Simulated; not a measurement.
Cn, configuration [Rn] 5f14 6d10 7s2 (a chosen configuration; the ground configuration is not known). Calculated with a radial shooting solver on a logarithmic mesh with Libxc functionals: Dirac Kohn-Sham, PBE, spin-unpolarised, spherical densities, finite nucleus; Fermi nuclear charge, rms radius 6.07 fm (estimated from 0.836 A^(1/3) + 0.57 fm).

Radial electron density D(r) = 4 pi r^2 rho(r):

```
   r/bohr * D(r) (the largest magnitude, 231, reaches the edge; | marks zero)
 0.002642 |                                      *
   0.0031 |                                         *
 0.003638 |                                            *
  0.00427 |                                              *
 0.005011 |                                               *
  0.00588 |                                                *
   0.0069 |                                               *
 0.008162 |                                             *
 0.009579 |                                           *
  0.01124 |                                        *
  0.01319 |                                       *
  0.01548 |                                        *
  0.01817 |                                           *
  0.02132 |                                               *
  0.02522 |                                                   *
  0.02959 |                                                     *
  0.03473 |                                                    *
  0.04075 |                                                 *
  0.04782 |                                             *
  0.05612 |                                            *
  0.06586 |                                               *
  0.07791 |                                                    *
  0.09143 |                                                      *
   0.1073 |                                                  *
   0.1259 |                                          *
   0.1478 |                                     *
   0.1734 |                                       *
   0.2035 |                                          *
   0.2407 |                                       *
   0.2825 |                              *
   0.3315 |                     *
    0.389 |                 *
   0.4565 |                 *
   0.5357 |                *
   0.6286 |              *
   0.7436 |          *
   0.8727 |       *
    1.024 |     *
    1.202 |   *
     1.41 |  *
    1.655 | *
    1.942 | *
    2.297 |*
    2.696 |*
    3.164 *
    3.713 *
    4.357 *
    5.113 *
        6 *
    7.098 *
    8.329 *
```

D(r) has 5 maxima, at r = 0.00556, 0.0308, 0.0893, 0.212, 0.487 bohr, and minima at 0.0134, 0.0539, 0.154, 0.415 bohr, inside which lie 2.25, 10.52, 30.34, 63.64 electrons.

The calculation behind this took 0.22 s of wall time on one thread of Arm Neoverse V2. The host was shared with other jobs.
